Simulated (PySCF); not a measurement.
Gas-phase reaction: GaH₃.NH₃ + C₄H₈ (1-butene) ⇌ Ga(CH₃)₂NH₂ + C₂H₆

Energies from PySCF, thermal terms from the rigid-rotor harmonic-oscillator model, ideal gas at 1 bar. † marks an energy on the PBE0/def2-TZVP geometry and frequencies. MP2 and CCSD(T) freeze the core. All species are closed-shell singlets. Ga: all electrons, no relativistic terms. Adducts (GaH₃.NH₃) have no counterpoise correction, and HF, PBE, BLYP, B3LYP and PBE0 lack dispersion. GaH₃.NH₃, Ga(CH₃)₂NH₂: computed as isolated molecules; such fragments, hydroxides, amides, oligomers or adducts are transient or little studied in the gas. MP2 isn't extrapolated to the basis-set limit. CCSD(T) isn't extrapolated to the basis-set limit.

```json
[
 {"level": "BLYP/def2-TZVP†", "ΔH°(298 K), kJ": "-145"},
 {"level": "CCSD(T)/def2-SVP†", "ΔH°(298 K), kJ": "-118"},
 {"level": "HF/def2-TZVP†", "ΔH°(298 K), kJ": "…"},
 {"level": "M06-2X/def2-TZVP†", "ΔH°(298 K), kJ": "…"},
 {"level": "MP2/def2-SVP†", "ΔH°(298 K), kJ": "…"},
 {"level": "PBE0/def2-QZVP†", "ΔH°(298 K), kJ": "…"},
 {"level": "LDA/def2-TZVP†", "ΔH°(298 K), kJ": "-140"},
 {"level": "ωB97X-V/def2-TZVP†", "ΔH°(298 K), kJ": "-149"}
]
```

Complete the blanks.


- HF/def2-TZVP†, ΔH°(298 K), kJ: -130
- M06-2X/def2-TZVP†, ΔH°(298 K), kJ: -164
- MP2/def2-SVP†, ΔH°(298 K), kJ: -135
- PBE0/def2-QZVP†, ΔH°(298 K), kJ: -155
